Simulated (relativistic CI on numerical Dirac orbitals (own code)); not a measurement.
# Slater and spin-orbit integrals, Ts84+

Computed by Dirac-Coulomb-Breit CI, separate exchange-only KLI orbitals for each configuration, model QED, unscaled Slater integrals (own radial code, finite nucleus).

Slater integrals F^k, G^k are unscaled and averaged over j, outside the closed core [Ar] 3d10; ζ comes from projecting the Hamiltonian with its Breit term on Σ l·s of the shell.

- 4s²4p³: F^2(4p,4p) = 460180, ζ(4p) = 6.6981e+06 cm⁻¹; <r>(4p) = 0.2115, <r^2>(4p) = 0.05132 (bohr units).
- 4s²4p²4d: F^2(4p,4p) = 460160, ζ(4p) = 6.7031e+06, F^2(4p,4d) = 456150, G^1(4p,4d) = 549850, G^3(4p,4d) = 352760, ζ(4d) = 677240 cm⁻¹; <r>(4p) = 0.2115, <r^2>(4p) = 0.05132, <r>(4d) = 0.2142, <r^2>(4d) = 0.05272 (bohr units).
- 4s4p⁴: F^2(4p,4p) = 460210, G^1(4s,4p) = 585870, ζ(4p) = 6.694e+06 cm⁻¹; <r>(4s) = 0.1952, <r^2>(4s) = 0.04323, <r>(4p) = 0.2115, <r^2>(4p) = 0.05131 (bohr units).

Averages of the first 10 configurations, taken without configuration mixing, which lowers the lowest level and can move excited configurations by several eV; other configurations of the list can lie among them:

| Configuration | Parity | States | Average energy above the lowest level (eV) |
| --- | --- | --- | --- |
| 4s²4p³ | odd | 20 | 1245.2 |
| 4s²4p²4d | even | 150 | 2113.0 |
| 4s4p⁴ | even | 30 | 2309.4 |
| 4s²4p4d² | odd | 270 | 2987.2 |
| 4s²4p²4f | odd | 210 | 2579.8 |
| 4p⁵ | odd | 6 | 3394.5 |
| 4s4p³4d | odd | 400 | 3168.6 |
| 4s²4p4f² | odd | 546 | 3917.3 |
| 4s4p³4f | even | 560 | 3635.3 |
| 4s²4p4d4f | even | 840 | 3449.3 |

Timing: the run behind this needed 1.3 s (wall time) on one thread (processor not recorded).
